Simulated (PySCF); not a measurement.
1,3-dichlorobuta-1,2-diene (C₄H₄Cl₂), SMILES CC(Cl)=C=CCl. Heavy atoms are numbered as in [CH3:1][C:2]([Cl:3])=[C:4]=[CH:5][Cl:6]. Hydrogens are named by the atom that carries them.

Coordinates come from a B3LYP-D3(BJ)/def2-SVP optimisation.

Level of theory: PySCF with PBE/def2-TZVP.

ESP charges are fitted to the potential on shells at 1.4 to 2.0 van der Waals radii. Atomic charges (e), one atom of each kind:

| atom | meta-Löwdin | Mulliken | ESP fit | Löwdin | IAO |
|---|---|---|---|---|---|
| C1 (CH3) | -0.34 | -0.34 | -0.53 | -0.28 | -0.43 |
| C2 | 0.02 | 0.02 | 0.15 | -0.45 | 0.00 |
| Cl3 | -0.05 | -0.10 | -0.10 | 0.38 | -0.03 |
| C4 | -0.04 | 0.04 | 0.00 | -0.12 | -0.04 |
| C5 (CH) | -0.13 | -0.13 | -0.24 | -0.44 | -0.18 |
| Cl6 | -0.03 | -0.07 | -0.04 | 0.35 | -0.01 |
| H on C1 | 0.14 | 0.14 | 0.17 | 0.14 | 0.17 |
| H on C5 | 0.16 | 0.16 | 0.21 | 0.14 | 0.19 |

Computed Mayer and Wiberg (Löwdin basis) orders of the bonds:
| bond | Mayer | Wiberg |
|---|---|---|
| C1–C2 | 0.98 | 1.29 |
| C2–Cl3 | 1.10 | 1.59 |
| C2–C4 | 1.78 | 1.95 |
| C4–C5 | 1.89 | 2.10 |
| C5–Cl6 | 1.16 | 1.69 |
